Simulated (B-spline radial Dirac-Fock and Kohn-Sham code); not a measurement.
**Scattering functions of Mt³⁷⁺**

System: Mt³⁷⁺ in the configuration [Xe] 4f14 5d4 (predicted ground configuration).

The run's input, task.json:

```json
{"items": [{
  "Z": 109,
  "q": 37,
  "cfg": [[1, 0, 2], [2, 0, 2], [2, 1, 6], [3, 0, 2], [3, 1, 6], [3, 2, 10], [4, 0, 2], [4, 1, 6], [4, 2, 10], [4, 3, 14], [5, 0, 2], [5, 1, 6], [5, 2, 4]],
  "A": 277,
  "rrms": 6.0196,
  "do": ["scatter"],
  "s": [0.0, 0.05, 0.1, 0.15, 0.2, 0.25, 0.3, 0.35, 0.4, 0.45, 0.5, 0.6, 0.7, 0.8, 0.9, 1.0, 1.1, 1.2, 1.4, 1.6, 1.8, 2.0, 2.5, 3.0, 3.5, 4.0, 5.0, 6.0],
  "pz": [0, 0.1, 0.2, 0.3, 0.4, 0.5, 0.6, 0.8, 1.0, 1.2, 1.4, 1.6, 1.8, 2.0, 2.5, 3.0, 4.0, 5.0, 7.0, 10.0, 15.0, 20.0, 30.0, 40.0, 60.0, 100.0],
  "hv_scatter": [2000, 8047.8, 10000, 30000, 50000, 200000, 500000, 1000000]
}]}
```

Command: `python xray_run.py task.json out`

These are calculated numbers from a radial B-spline solver; the model is relativistic Hartree-Fock (Dirac-Fock) wave functions, averaged over the configuration. f₀ is the Fourier transform of the spherical electron density, S the Waller-Hartree incoherent function, and s = sin θ/λ. The electron scattering factor follows from the Mott-Bethe formula f_e = 0.023934 Å⁻¹·(Z − f₀)/s².

```csv
s (Å⁻¹),f₀,S,f_e (Å)
0,72.000,0.000,–
0.05,71.883,0.097,355.343
0.1,71.534,0.383,89.670
0.15,70.960,0.850,40.464
0.2,70.171,1.481,23.233
0.25,69.181,2.255,15.248
0.3,68.007,3.150,10.901
0.35,66.670,4.142,8.270
0.4,65.190,5.206,6.553
0.45,63.590,6.321,5.367
0.5,61.894,7.467,4.510
0.6,58.308,9.794,3.370
0.7,54.604,12.104,2.657
0.8,50.932,14.357,2.172
0.9,47.405,16.542,1.820
1,44.097,18.655,1.553
1.1,41.050,20.686,1.344
1.2,38.273,22.622,1.176
1.4,33.478,26.163,0.922
1.6,29.526,29.245,0.743
1.8,26.213,31.948,0.612
2,23.400,34.390,0.512
2.5,18.165,39.831,0.348
3,15.004,44.614,0.250
3.5,13.080,48.734,0.187
4,11.630,52.088,0.146
5,9.048,56.815,0.096
6,7.011,59.978,0.068
```

f₀ starts at the number of electrons, 72, and has fallen to half at s ≈ 1.29 Å⁻¹. The sum of ⟨r²⟩ over the electrons is 6.358 bohr². For an ion f_e diverges as s goes to zero, because of the net charge.
